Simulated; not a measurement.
Start from `C=C[SiH2][SiH2]C` and change one atom or group to get `C[SiH2][SiH2][SiH2]F`.

PBE0-D4/def2-TZVP geometries, multiplicity 1. Each molecule was computed in one conformer, which needn't be the lowest.

```json
{"property": "HOMO–LUMO gap (ωB97M-V/def2-TZVPP) / eV", "`C=C[SiH2][SiH2]C`": "10.85"}
{"property": "HOMO–LUMO gap (PBE/def2-TZVPP) / eV", "`C=C[SiH2][SiH2]C`": "4.82"}
{"property": "size of the dipole moment (PBE/def2-TZVPP) / D", "`C=C[SiH2][SiH2]C`": "1.14"}
{"property": "HOMO energy (PBE/def2-TZVPP) / eV", "`C=C[SiH2][SiH2]C`": "-6.35"}
{"property": "LUMO energy (PBE0/def2-TZVPP) / eV", "`C=C[SiH2][SiH2]C`": "-0.57"}
{"property": "HOMO–LUMO gap (PBE0/def2-TZVPP) / eV", "`C=C[SiH2][SiH2]C`": "6.83"}
```

Problem. What does the change do to each property? (Estimate.)

Solution. The calculation gave: 
```json
{"property": "HOMO–LUMO gap (ωB97M-V/def2-TZVPP) / eV", "`C[SiH2][SiH2][SiH2]F`": "10.80", "shift": "-0.05"}
{"property": "HOMO–LUMO gap (PBE/def2-TZVPP) / eV", "`C[SiH2][SiH2][SiH2]F`": "5.17", "shift": "0.35"}
{"property": "size of the dipole moment (PBE/def2-TZVPP) / D", "`C[SiH2][SiH2][SiH2]F`": "0.58", "shift": "-0.56"}
{"property": "HOMO energy (PBE/def2-TZVPP) / eV", "`C[SiH2][SiH2][SiH2]F`": "-6.73", "shift": "-0.38"}
{"property": "LUMO energy (PBE0/def2-TZVPP) / eV", "`C[SiH2][SiH2][SiH2]F`": "-0.72", "shift": "-0.15"}
{"property": "HOMO–LUMO gap (PBE0/def2-TZVPP) / eV", "`C[SiH2][SiH2][SiH2]F`": "7.10", "shift": "0.27"}
```

With PBE0 the HOMO falls by 0.43 eV and the LUMO falls by 0.15 eV, so the gap widens by about 0.28 eV. PBE moves the HOMO by -0.38 eV and ωB97M-V by -0.35 eV. Dipoles are sizes alone; their direction can turn.

Positive LUMOs are unbound, so they and the gaps depend on the basis.

Wall-clock times of runs on species here (14 to 15 atoms): PBE0-D4/def2-TZVPP single point (2 runs), 2.1 to 2.5 s each on 2 to 4 threads, plus one NVIDIA H100 GPU for one of the runs; wB97M-V/def2-TZVPP single point (2 runs), 8 to 8.1 s each on 2 to 4 threads, plus one NVIDIA H100 GPU for one of the runs; PBE0-D4/def2-TZVP relaxation (2 runs), 24 to 36 s each on 2 to 4 threads, plus one NVIDIA H100 GPU for one of the runs. They ran on AMD EPYC 7R13 or Intel Xeon 6975P-C. The hosts and some GPUs were shared, and the program was a development build.
